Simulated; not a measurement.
Geometry (Å), basis def2-TZVPD:
```xyz
4

Te    -0.06611     0.11224     0.29642
F     -1.18677    -1.05984    -0.54448
F      0.10753     1.24286    -1.12778
F      1.46119    -0.83154    -0.04039
```

Output of a run of the program:

```
WARN dft: RAYON_NUM_THREADS=1 ignored (pool sized by the plan → 1); use --threads N
Functional definition: PBE-QIDH
integrals: 0.25 GiB planned
1307 factors; integrals over basis functions are off by at most 6.5e-4 eV
mean field: 0.82 GiB planned
mean field evaluation 1: about -15403.0631 eV, gradient 8.5e1 eV
mean field evaluation 2: about -15403.1347 eV, gradient 8.5e1 eV
mean field evaluation 4: about -15413.9836 eV, gradient 3.1e0 eV
mean field evaluation 8: about -15414.0495 eV, gradient 3.3e-1 eV
mean field evaluation 16: about -15414.0501 eV, gradient 1.3e-4 eV
mean field -15414.05005314 eV, -566.4558914344 hartree, gradient 5.9e-6 eV, S^2 0.000000; 0 other end points of the search recorded, 0 dependent functions left out
12 core orbitals not correlated
reference -15414.05007041 eV, -566.4558920693 hartree; 13, 13 occupied and 154, 154 virtual orbitals, 1307 factors
second order -27.51020553 eV of doubles, -0.00000000 eV of singles
Total energy: -15423.22013892 eV, -566.7928858714 hartree
```

Task: Write an input that produces this run.

Result: One answer among several that fit: 
Input:
```yaml
crystal:
  periodic: [false, false, false]
  atoms:
    - {symbol: Te, position_ang: [-0.06610648, 0.11224322, 0.29641934]}
    - {symbol: F, position_ang: [-1.18677056, -1.05984151, -0.54447816]}
    - {symbol: F, position_ang: [0.10753390, 1.24286059, -1.12777608]}
    - {symbol: F, position_ang: [1.46118522, -0.83153545, -0.04039083]}
basis:
  gaussian:
    orbitals: def2-TZVPD
hamiltonian:
  xc: {name: PBE-QIDH}
total_charge: 1
magnetization: {spin_polarized: false}
correlation: {electrons: outside_noble_gas}
```
